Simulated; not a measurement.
The numbers below are computed, except where a source is named.
Tb4+, 61 electrons, occupied as [Kr] 4d10 4f7 5s2 5p5 6s1 (not the ground configuration). Code: a radial shooting solver on a logarithmic mesh with Libxc functionals. Model: Dirac Kohn-Sham, PW91, spin-unpolarised, spherical densities, point nucleus; open shells fill j = l - 1/2 first.

Radial electron density D(r) = 4 pi r^2 rho(r):

```
   r/bohr * D(r) (the largest magnitude, 115, reaches the edge; | marks zero)
  0.00391 |               *
 0.004551 |                  *
 0.005256 |                      *
 0.006119 |                          *
 0.007067 |                             *
 0.008227 |                                 *
 0.009501 |                                    *
  0.01106 |                                       *
  0.01277 |                                         *
  0.01487 |                                          *
  0.01717 |                                         *
  0.01999 |                                        *
  0.02309 |                                      *
  0.02688 |                                     *
  0.03104 |                                     *
  0.03614 |                                       *
  0.04174 |                                           *
  0.04859 |                                                *
  0.05612 |                                                    *
  0.06533 |                                                      *
  0.07545 |                                                     *
  0.08783 |                                                *
   0.1014 |                                           *
   0.1181 |                                         *
   0.1364 |                                          *
   0.1588 |                                              *
   0.1834 |                                                *
   0.2135 |                                             *
   0.2465 |                                     *
    0.287 |                           *
   0.3314 |                     *
   0.3858 |                    *
   0.4456 |                       *
   0.5188 |                        *
   0.5991 |                     *
   0.6974 |                *
   0.8055 |           *
   0.9377 |       *
    1.083 |     *
    1.261 |    *
    1.456 |   *
    1.695 | *
    1.958 |*
    2.279 |*
    2.632 *
    3.064 *
    3.538 *
    4.119 *
    4.757 *
    5.538 *
    6.396 *
```

D(r) has 4 maxima, at r = 0.0150, 0.0664, 0.185, 0.502 bohr, and minima at 0.0289, 0.121, 0.362 bohr, inside which lie 2.02, 11.16, 29.39 electrons.

The run behind this took 0.27 s (wall time) on one thread (processor not recorded).
